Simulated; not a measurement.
The nuclear charge of the protactinium ion Pa2+ is varied continuously with 89 electrons held in [Rn] 5f2 6d1. Calculated with a radial shooting solver on a logarithmic mesh with Libxc functionals: scalar-relativistic Kohn-Sham, r2SCAN, spin-unpolarised, spherical densities, finite nucleus; meta-GGA in the generalised Kohn-Sham scheme; Fermi nuclear charge, rms radius 5.6995 fm. By the Hellmann-Feynman theorem dE/dZ = E(electron-nucleus)/Z, the electronic potential at the nucleus (averaged over a nucleus of fixed radius). The scalar-relativistic energy here is not variational (the density holds large components alone), so the two differ by a part that grows with Z.

Z,E (hartree),E(electron-nucleus)/Z (hartree),HOMO,e(HOMO) (eV),<r> HOMO (bohr)
90.5,-26813.0770,-747.367,5f,-8.541,1.703
90.6,-26888.8055,-748.736,5f,-9.680,1.664
90.7,-26964.6750,-750.106,5f,-10.856,1.628
90.8,-27040.6857,-751.476,6d,-11.906,2.873
90.9,-27116.8378,-752.848,6d,-12.756,2.828
91,-27193.1313,-754.221,6d,-13.625,2.784
91.1,-27269.5663,-755.595,6d,-14.513,2.743
91.2,-27346.1431,-756.970,6d,-15.419,2.705
91.3,-27422.8618,-758.346,6d,-16.342,2.668
91.4,-27499.7224,-759.724,6d,-17.282,2.633
91.5,-27576.7252,-761.103,6d,-18.239,2.599
91.6,-27653.8703,-762.483,6d,-19.211,2.567
91.7,-27731.1579,-763.865,6d,-20.198,2.536
91.8,-27808.5881,-765.249,6d,-21.201,2.507
91.9,-27886.1611,-766.634,6d,-22.219,2.478
92,-27963.8770,-768.020,6d,-23.251,2.451

The central difference of E at Z = 91 is -763.643 hartree, to compare with the third column; the second derivative is -14.2 hartree.

Run times: 16 timed runs behind this took 0.14 to 0.16 s of wall time each (median 0.15 s), on one thread (processor not recorded).
